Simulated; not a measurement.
## Worked example: the barrier

An elementary step of C$_{2}$H$_{7}$BO, singlet (CH₅B ([BH2][CH3]) + CH₂O ([CH2][O]) → C₂H₇BO ([BH2][O][CH2][CH3]); bonds formed: C2–C6; dative contacts that become bonds: B1–O5; bonds broken: B1–C2). “Start” is the structure reached by relaxing down from the saddle towards the reactants; PBE0-D4/def2-TZVP structures. The saddle:

```
11
angstrom
B 0.0449 -0.7601 -0.5862
C 0.6999 0.7690 -0.3443
H -0.3587 -0.7568 -1.7137
H 0.7541 -1.6461 -0.1986
O -1.4475 -1.0034 0.1798
C -0.9216 -0.1876 0.9687
H 0.0981 1.5864 -0.7433
H 1.1017 1.0576 0.6290
H 1.5658 0.6452 -1.0033
H -1.3234 0.8261 1.0762
H -0.2131 -0.5303 1.7358
```

Basis: def2-TZVPP and def2-QZVPP; cores frozen in the correlated methods.

Energies in eV:

| quantity | saddle | start |
| --- | --- | --- |
| Hartree–Fock, triple zeta (X = 3) | -4880.09390 | -4881.38170 |
| Hartree–Fock, quadruple zeta (X = 4) | -4880.33229 | -4881.61887 |
| MP2 correlation, X = 3 | -19.36485 | -19.02214 |
| MP2 correlation, X = 4 | -20.64445 | -20.29669 |
| CCSD(T) correlation, X = 3 | -21.15228 | -20.87282 |

Problem. Work out the barrier at the basis limit: extrapolate Hartree–Fock as E(X) = E∞ + A exp(−7.88 √X) and the MP2 correlation as E(X) = E∞ + B X^−2.97 (the exponents that Neese and Valeev fitted for def2-TZVPP and QZVPP), then add CCSD(T) − MP2 in triple zeta.

Solution. Each step is linear, so take the differences first (saddle − start): Hartree–Fock 1.28780 (X = 3) and 1.28658 (X = 4); MP2 correlation -0.34271 and -0.34776; CCSD(T) correlation -0.27946.
Two points give E∞ = E(4) + w [E(4) − E(3)], with w = 1/(exp(7.88 (2 − √3)) − 1) = 0.1377 for Hartree–Fock and w = 1/((4/3)^2.97 − 1) = 0.7407 for the correlation.
Hartree–Fock: 1.28658 + 0.1377 × (-0.00122) = 1.2864 eV.
MP2 correlation: -0.34776 + 0.7407 × (-0.00505) = -0.3515 eV.
CCSD(T) − MP2: -0.27946 − (-0.34271) = 0.0633 eV.
Sum: 1.2864 + (-0.3515) + 0.0633 = 0.9982 eV, or 23.02 kcal/mol. Plain CCSD(T) in triple zeta gives 1.0083 eV, so the larger basis shifts the result by -0.0101 eV.

T1 diagnostic: at most 0.016.

Labels in which every atom is bracketed show which atoms are joined, not bond orders.

For scale, one of the runs: CCSD(T)/def2-TZVPP, 222 basis functions, launched by `dft run in.yaml --threads 4 --pin off --events-out ev --progress --plain --max-ram 9574MiB`. Time: 70 s of wall clock on 4 CPU threads of an Arm Neoverse V1; the host was shared. Peak host memory: 3.7 GiB.
